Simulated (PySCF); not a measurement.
Unknown compound

Molecular formula: C7H11NSi. Simulated spectra:

1H NMR (600 MHz, computed): δ 9.59 (br s, 1H), 4.27 (s, 3H), 3.28 (s, 2H), 1.75 (m, 1H), 1.14 (m, 2H), 0.91 (m, 2H).

13C{1H} NMR (computed): δ 181.9, 113.2, 83.9, 40.0, 18.1, 16.3 (2C).

[PySCF: shielding tensors at PBE0/pcSseg-1 (GIAO); GFN2-xTB structure; single conformer; equivalent nuclei averaged; isolated molecule; relativity neglected]

Shifts are taken against calculated references (same method and geometry level): TMS for 1H and 13C.

Question: Choose the structure that fits.
A. C#C[C@]1(N2CC2)CC[SiH2]1
B. [H]/N=C(\CC#C[SiH3])C1CC1
C. C1=N[C@H]2[SiH2]CCCC2=C1

Answer: B. 

- Rings plus π bonds: 4 (1 ring in the answer).
- 6 carbon signals for 7 carbons: some carbons are equivalent by symmetry or fast rotation.
- Carbon types of the structure: 3 × C, 1 × CH, 3 × CH2, leaving 4 H on heteroatoms.
- δC 181.9: C=N carbon.
- δC 113.2, 83.9: alkyne carbon.
- δC 40.0: propargylic sp3 CH2; aliphatic region, no heteroatom directly attached.
- δC 18.1, 16.3: three-membered-ring carbon; carbons of three-membered rings are unusually shielded.
- δH 9.59: hydrogen on an imine nitrogen; labile proton, position sensitive to the medium.

The others: C1=N[C@H]2[SiH2]CCCC2=C1 would give 7 carbon signals, not 6; C#C[C@]1(N2CC2)CC[SiH2]1 would give 9 signals for carbon-bound and other non-exchanging H, not 5.

The OH or NH signal is concentration- and solvent-dependent in practice; the value given is the gas-phase one. Shifts are as computed. Against solution values, carbons near 30 ppm lie about +3 ppm off and those near 130 ppm about +5 ppm. Of 1211 compounds with measured shifts, 218 miss one by over three times the rms of a fit or turn the order of signals round; such compounds aren't used in these exercises. No couplings were computed; multiplicities are counted from neighbouring protons, with m where these are inequivalent, close in shift, in a saturated or five-membered ring or joined by F or P, and br s for small geminal =CH2 splittings.

Time and hardware: 3 timed runs behind this (PBE0/pcSseg-1 NMR shielding; inputs of 20 atoms) needed 50 to 94 s of wall time each, on one thread of Arm Neoverse N1 or Arm Neoverse V2. The hosts were shared with other jobs.
